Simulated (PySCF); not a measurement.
Predicted microwave data (PBE0/pcSseg-1 in PySCF (dipole) on a GFN2-xTB geometry, gas phase) for one isomer of C7H12N2Si:

* Rotational constants: A = 3235, B = 490.6, C = 443.2 MHz
* Dipole components: |μa| = 1.76 D, |μb| = 0.19 D, |μc| = 0.16 D
* Inertial defect: -45.94 u·Å²
* κ: -0.97

Task: Which structure is it? (One computed conformer of each.)
A. `C[Si](C)(C)c1ccnnc1`
B. `C[Si](C)(C)c1cccnn1`
C. `[CH3:1][NH:2][CH2:3][SiH2:4][c:5]1[cH:6][cH:7][cH:8][cH:9][n:10]1` with C1–N2–C3–Si4 -179°, N2–C3–Si4–C5 -179°, C3–Si4–C5–C6 143°

Result: C. It is CNC[SiH2]c1ccccn1, a near-prolate asymmetric top, point group C1. The candidates at the same level (rigid rotor, commonest isotopes):

```
             SMILES  A (MHz)  B (MHz)  C (MHz)  μa (D)  μb (D)  μc (D)  Δ (u·Å²)  point group                        rotor
C[Si](C)(C)c1ccnnc1     2055    719.8    646.8    4.39    2.10    0.00   -166.76           Cs               asymmetric top
C[Si](C)(C)c1cccnn1     2030    749.1    666.1    0.34    3.69    0.01   -164.84           C1               asymmetric top
  CNC[SiH2]c1ccccn1     3235    490.6    443.2    1.76    0.19    0.16    -45.94           C1  near-prolate asymmetric top
```

`C[Si](C)(C)c1ccnnc1` has B 47 % too high; `C[Si](C)(C)c1cccnn1` has B 53 % too high. No structure here is proved a minimum.

Cost: 3 timed runs behind this (PBE0/pcSseg-1 NMR shielding; inputs of 22 atoms) took 56 s to 2.5 min of wall time each, on one thread of Arm Neoverse N1 or Arm Neoverse V1 (where recorded). Some hosts were shared, so the times are rough.
